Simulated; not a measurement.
BeMeEt (C3H8Be) was relaxed with PBE-D4 (def2-SVP) in these states: charge +1 doublet, neutral singlet. The geometries follow in no particular order.

A:

```xyz
12

Be    0.1429   -0.7574    0.2132
C     1.0979   -1.7724    1.1549
H     1.0080   -1.5489    2.2416
H     2.1793   -1.6858    0.9056
H     0.8335   -2.8467    1.0330
C    -0.8155    0.2640   -0.7326
C    -0.5169    1.7767   -0.6557
H    -1.8858    0.0836   -0.4681
H    -0.7441   -0.0742   -1.7949
H    -1.1881    2.3794   -1.3054
H    -0.6342    2.1709    0.3760
H     0.5229    2.0109   -0.9677
```

B:

```xyz
12

Be    0.295   -0.001    0.769
C     0.436    0.824    2.227
H    -0.577    0.999    2.651
H     0.945    1.797    2.051
H     1.037    0.204    2.929
C     0.125   -0.869   -0.819
C    -0.634   -0.160   -1.869
H    -0.354   -1.758   -0.341
H     1.232   -0.957   -0.948
H    -0.640   -0.838   -2.778
H    -1.709   -0.012   -1.639
H    -0.156    0.772   -2.233
```

Problem. Judge from the bond lengths which geometry belongs to which state (an estimate).

Solution. A is the neutral singlet (Be1–C6 1.690 Å, C6–C7 1.544 Å, C7–H10 1.112 Å); B is the charge +1 doublet (Be1–C6 1.818 Å, C6–C7 1.477 Å, C7–H10 1.134 Å).

Of two timed runs behind this (PBE-D4/def2-SVP relaxation; inputs of 12 atoms), the shorter needed 4.1 s of wall time and the longer 7.5 s, on 4 threads of Arm Neoverse V2. Launch command: `dft run in.yaml --threads 4 --pin off --events-out ev --progress --plain --max-ram 3916MiB`. The hosts were shared, and the program was a development build.
